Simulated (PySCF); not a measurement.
CH, charge +1, singlet, geometry from GFN2-xTB (a state made from the parent by changing its charge), with bond 2-1 at 3.0 times its length; PySCF with B3LYP/STO-3G.

Input for PySCF:
```python
from pyscf import gto, scf, dft

mol = gto.M(
    atom='''
C    -0.00000000   -0.00000000   -0.17147693
H     0.00000000    0.00000000    3.42953857
''',
    basis='sto-3g',
    charge=1,
    verbose=4,
)

mf = dft.RKS(mol)
mf.xc = 'b3lyp'
mf.kernel()
mo_i, mo_e, stable_i, stable_e = mf.stability(internal=True, external=True, return_status=True, nroots=6, tol=1e-6)
print('internally stable:', stable_i, ' externally stable:', stable_e)
if not stable_e:
    umf = mf.to_uhf() if not hasattr(mf, 'xc') else mf.to_uks()
    umf.scf_summary = {}
    umf.kernel(umf.make_rdm1(mo_e, umf.mo_occ))
```

What the program printed (banner, timings and long lists left out):

```
PySCF version 2.14.0

[INPUT] verbose = 4
[INPUT] num. atoms = 2
[INPUT] num. electrons = 6
[INPUT] charge = 1
[INPUT] spin (= nelec alpha-beta = 2S) = 0
[INPUT] symmetry False subgroup None
[INPUT] Mole.unit = angstrom
[INPUT] Symbol           X                Y                Z      unit          X                Y                Z       unit  Magmom
[...]
nuclear repulsion = 0.881713301572848
number of shells = 4
number of NR pGTOs = 18
number of NR cGTOs = 6
basis = sto-3g
ecp = {}

******** <class 'pyscf.dft.rks.RKS'> ********
method = RKS
initial guess = minao
damping factor = 0
level_shift factor = 0
DIIS = <class 'pyscf.scf.diis.CDIIS'>
diis_start_cycle = 1
diis_space = 8
diis_damp = 0
SCF conv_tol = 1e-09
SCF conv_tol_grad = None
SCF max_cycles = 50
direct_scf = True
direct_scf_tol = 1e-13
XC library pyscf.dft.libxc version 7.1.2
    S. Lehtola, C. Steigemann, M. J. T. Oliveira, and M. A. L. Marques,  SoftwareX 7, 1–5 (2018)
XC functionals = b3lyp
    P. J. Stephens, F. J. Devlin, C. F. Chabalowski, and M. J. Frisch,  J. Phys. Chem. 98, 11623 (1994)
radial grids:
    Treutler-Ahlrichs [JCP 102, 346 (1995); DOI:10.1063/1.469408] (M4) radial grids

becke partition: Becke, JCP 88, 2547 (1988); DOI:10.1063/1.454033
pruning grids: <function nwchem_prune>
grids dens level: 3
symmetrized grids: False
atomic radii adjust function: <function treutler_atomic_radii_adjust>
small_rho_cutoff = 0
Set gradient conv threshold to 3.16228e-05
Initial guess from minao.
tot grids = 23928
init E= -37.5997509767264
cycle= 1 E= -36.5784679196194  delta_E= 1.02  |g|= 0.145  |ddm|= 1.52

cycle= 2 E= -37.2574934165102  delta_E= -0.679  |g|= 0.0945  |ddm|= 2.83
cycle= 3 E= -37.2641598441036  delta_E= -0.00667  |g|= 0.00987  |ddm|= 0.218
cycle= 4 E= -36.5679259556675  delta_E= 0.696  |g|= 0.0807  |ddm|= 2.83
cycle= 5 E= -37.2637167609366  delta_E= -0.696  |g|= 0.0247  |ddm|= 2.83
cycle= 6 E= -37.2613013031123  delta_E= 0.00242  |g|= 0.0612  |ddm|= 0.0858
cycle= 7 E= -37.2565653841676  delta_E= 0.00474  |g|=  0.1  |ddm|= 2.83
cycle= 8 E= -37.2568403076271  delta_E= -0.000275  |g|= 0.0982  |ddm|= 0.0113
cycle= 9 E= -37.2566443659479  delta_E= 0.000196  |g|= 0.0996  |ddm|= 0.00634
cycle= 10 E= -35.929844995987  delta_E= 1.33  |g|= 0.0527  |ddm|= 3.04
cycle= 11 E= -35.9299104691325  delta_E= -6.55e-05  |g|= 0.0323  |ddm|= 0.146
cycle= 12 E= -36.5709666220426  delta_E= -0.641  |g|= 0.0928  |ddm|= 3.04
cycle= 13 E= -36.5731874244423  delta_E= -0.00222  |g|= 0.115  |ddm|= 0.0333
[...]
SCF not converged.
<class 'pyscf.dft.rks.RKS'> wavefunction has an internal instability
<class 'pyscf.dft.rks.RKS'> wavefunction has an real -> complex instability
<class 'pyscf.dft.rks.RKS'> wavefunction has an RHF/RKS -> UHF/UKS instability
internally stable: False  externally stable: False
[...]
cycle= 20 E= -37.2642937844281  delta_E= -0.000316  |g|= 0.0222  |ddm|= 0.207
cycle= 21 E= -37.2639266214543  delta_E= 0.000367  |g|= 0.0219  |ddm|= 0.198
cycle= 22 E= -37.2635777414382  delta_E= 0.000349  |g|= 0.0198  |ddm|= 0.0852
cycle= 23 E= -36.5681068233627  delta_E= 0.695  |g|= 0.0554  |ddm|=    2
cycle= 24 E= -36.5680104243994  delta_E= 9.64e-05  |g|= 0.0554  |ddm|= 0.00134
cycle= 25 E= -37.2635675991973  delta_E= -0.696  |g|= 0.02  |ddm|=    2
cycle= 26 E= -37.2635443708805  delta_E= 2.32e-05  |g|= 0.0203  |ddm|= 0.0246
cycle= 27 E= -37.2637675949042  delta_E= -0.000223  |g|= 0.0168  |ddm|= 0.166
cycle= 28 E= -37.2635844931339  delta_E= 0.000183  |g|= 0.0197  |ddm|= 0.472
cycle= 29 E= -37.2636429591427  delta_E= -5.85e-05  |g|= 0.0189  |ddm|= 0.229
cycle= 30 E= -37.2637014282492  delta_E= -5.85e-05  |g|= 0.0178  |ddm|= 0.00831
cycle= 31 E= -37.2636096463503  delta_E= 9.18e-05  |g|= 0.0193  |ddm|= 0.151
cycle= 32 E= -36.5681119425026  delta_E= 0.695  |g|= 0.056  |ddm|=    2
cycle= 33 E= -36.5680845444896  delta_E= 2.74e-05  |g|= 0.056  |ddm|= 0.000373
cycle= 34 E= -37.263680079675  delta_E= -0.696  |g|= 0.0183  |ddm|=    2
cycle= 35 E= -37.2639365323728  delta_E= -0.000256  |g|= 0.0133  |ddm|= 0.151
cycle= 36 E= -37.2634446497989  delta_E= 0.000492  |g|= 0.0218  |ddm|= 0.633
cycle= 37 E= -37.2634091883031  delta_E= 3.55e-05  |g|= 0.0229  |ddm|= 0.715
cycle= 38 E= -37.2634629529711  delta_E= -5.38e-05  |g|= 0.0225  |ddm|= 0.27
cycle= 39 E= -37.2634265026651  delta_E= 3.65e-05  |g|= 0.0229  |ddm|= 0.0657
cycle= 40 E= -37.2636337781539  delta_E= -0.000207  |g|= 0.0224  |ddm|= 0.403
cycle= 41 E= -36.5681019139477  delta_E= 0.696  |g|= 0.0559  |ddm|=    2
cycle= 42 E= -36.5681020523516  delta_E= -1.38e-07  |g|= 0.0559  |ddm|= 2.37e-05
cycle= 43 E= -36.568179857318  delta_E= -7.78e-05  |g|= 0.056  |ddm|= 0.00297
cycle= 44 E= -36.5762420948953  delta_E= -0.00806  |g|= 0.104  |ddm|= 0.0829
cycle= 45 E= -37.2638023868282  delta_E= -0.688  |g|= 0.0165  |ddm|=    2
cycle= 46 E= -37.2635426214694  delta_E= 0.00026  |g|= 0.0267  |ddm|= 0.64
cycle= 47 E= -37.2642441413541  delta_E= -0.000702  |g|= 0.0251  |ddm|= 0.23
cycle= 48 E= -37.264227558006  delta_E= 1.66e-05  |g|= 0.0149  |ddm|= 1.06
cycle= 49 E= -37.2637095968354  delta_E= 0.000518  |g|= 0.0224  |ddm|= 0.919
cycle= 50 E= -37.2636897812556  delta_E= 1.98e-05  |g|= 0.0232  |ddm|= 0.343
SCF not converged.
SCF energy = -37.2636897812556 after 50 cycles  <S^2> = 0.0043543265  2S+1 = 1.0086711
```

The run did not converge; its last values are not results.
